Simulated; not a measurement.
`[CH3][AlH][CH]=O` + H₂O → `O=[CH][AlH][OH]` + CH₄ at 500 K and 1 bar (formal hydrolysis of the Al–C bond).

Isolated molecules relaxed with PBE0-D4/def2-TZVP; ΔE leaves out vibrations. CCSD(T)/CBS adds triple-zeta CCSD(T) − MP2 to the extrapolated MP2 energy (def2 sets, frozen cores). This one scheme is used for every species. Each species was taken in one conformer, which may not be the lowest.

| species | CCSD(T)/CBS energy (Eh) | H − E (kJ/mol) | S (J/(mol·K)) |
| --- | --- | --- | --- |
| `[CH3][AlH][CH]=O` | -396.26377 | 198.5 | 406.4 |
| H₂O | -76.37941 | 73.2 | 206.3 |
| `O=[CH][AlH][OH]` | -432.23688 | 137.6 | 371.5 |
| CH₄ | -40.46206 | 135.6 | 206.8 |

H − E and S are ideal-gas, rigid-rotor, harmonic terms from PBE0-D4/def2-TZVP, for one conformer and one mirror image of each species. 1 Eh = 2625.50 kJ/mol, R = 8.31446 J/(mol·K).

Task: By hand: ΔE, ΔH, ΔS and ΔG.

Result: ΔE = (-432.23688) + (-40.46206) − (-396.26377) − (-76.37941) = -0.05576 Eh = -146.4 kJ/mol. Δ(H − E) = 137.6 + 135.6 − 198.5 − 73.2 = 1.5, so ΔH = -144.9 kJ/mol. ΔS = 371.5 + 206.8 − 406.4 − 206.3 = -34.4 J/(mol·K). ΔG = -144.9 − 500 × (-34.4)/1000 = -127.7 kJ/mol.

Task: By hand: the equilibrium constant, and the temperature at which ΔG would vanish if ΔH and ΔS stayed fixed.

Result: log₁₀ K = −ΔG/(RT ln 10) = 13.3. ΔG = 0 at ΔH/ΔS = 4212 K, far beyond where these terms or the molecules hold.

ΔH outweighs TΔS. A doubt of 5 kJ/mol in ΔE shifts log₁₀ K by 0.5 here. Other conformers and mirror images would add mixing entropy, several J/(mol·K) or more a flexible species. Modes under 60 cm⁻¹, often nearly free rotors, make the harmonic entropy too high. These are equilibria of isolated gas molecules and say nothing of rates. Largest T1 diagnostic: 0.015 (customary marks: 0.02 for closed shells, 0.045 for open ones).

Wall-clock times of runs on species here (3 to 9 atoms): PBE0-D4/def2-TZVP relaxation (4 runs), 0.8 to 34 s each; PBE0-D4/def2-TZVP vibrational analysis (4 runs), 0.8 s to 2.2 min each. They ran on 2 threads of Arm Neoverse V1 (where recorded). Some hosts were shared, and the program was a development build.
